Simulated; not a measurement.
Reactions of C₂H₂BFO, SMILES `C#CB(O)F`.

Calculated with an electronic-structure code (gas phase, PBE0-D4/def2-TZVP geometries, no zero-point term in ΔE). CCSD(T)/CBS is the MP2 limit (def2-TZVPP, def2-QZVPP) plus CCSD(T) − MP2 in def2-TZVPP, frozen cores. This one scheme is used for every species. Functionals use def2-TZVPP. B3LYP here is the variant with VWN-RPA as its local correlation; programs differ in this. def2 core potentials past Kr. For Br, Ge, Sn outer-core shells are correlated without core-valence functions, which leaves a few kJ/mol of doubt a bond. Scalar relativity is left out up to krypton. One conformer a species, not always the lowest.

| reaction | HF/CBS(def2) (kJ/mol) | PBE-D4 (kJ/mol) | B3LYP-D4 (kJ/mol) |
| --- | --- | --- | --- |
| `C#CB(O)F` + `CC(C)OC(C)(C)C` → `CC(C)OB(O)F` + `C#CC(C)(C)C` | -150 | -125 | -131 |
| `C#CB(O)F` + `OBOCF` → `OBB(O)F` + `C#COCF` | 320 | 289 | 304 |
| `C#CB(O)F` + NH₃ → `C#CN` + `OBF` | 91 | 86 | 89 |
| `C#CB(O)F` + `C[CH2][AlH][Br]` → `OB(F)Br` + `C#[C][AlH][CH2]C` | 89 | 80 | 82 |
| `C#CB(O)F` + `[CH3][SnH]([NH2])[F]` → `NB(O)F` + `C#[C][SnH]([CH3])[F]` | -80 | -60 | -66 |
| `C#CB(O)F` + `[GeH3][C]1=CO1` → `OB(F)C1=CO1` + `C#[C][GeH3]` | -13 | -16 | -15 |
| `C#CB(O)F` + H₂O → `OB(O)F` + `C#C` | -98 | -73 | -82 |
| `C#CB(O)F` + `CC(C)CO` → `C#CB(C)F` + `CC(O)CO` | 153 | 147 | 150 |
| `C#CB(O)F` + `BC(F)[SiH3]` → `C#CBF` + `OBC(F)[SiH3]` | 1 | 9 | 4 |
| `C#CB(O)F` + `CC` → `OBF` + `C#CCC` | 57 | 58 | 58 |

Question: Give the CCSD(T)/CBS values in the same order. (An estimate is asked.)

Answer: Computed: -132, 312, 103, 81, -68, -8, -80, 155, 6, 58 kJ/mol.

Largest T1 diagnostic: 0.022, for `OB(F)C1=CO1`.

Wall-clock times of runs on species here (3 to 24 atoms): PBE-D4/def2-TZVPP single point (30 runs), 0.25 to 8.5 s each on 2 to 4 threads, plus one NVIDIA H100 GPU for 3 of the runs; PBE0-D4/def2-TZVP vibrational analysis (25 runs), 0.8 s to 2.8 min each on 2 to 4 threads, plus one NVIDIA H100 GPU for one of the runs. They ran on various AMD EPYC, Arm Neoverse and Intel Xeon processors (where recorded). Some hosts and some GPUs were shared with other jobs. The program was a development build.
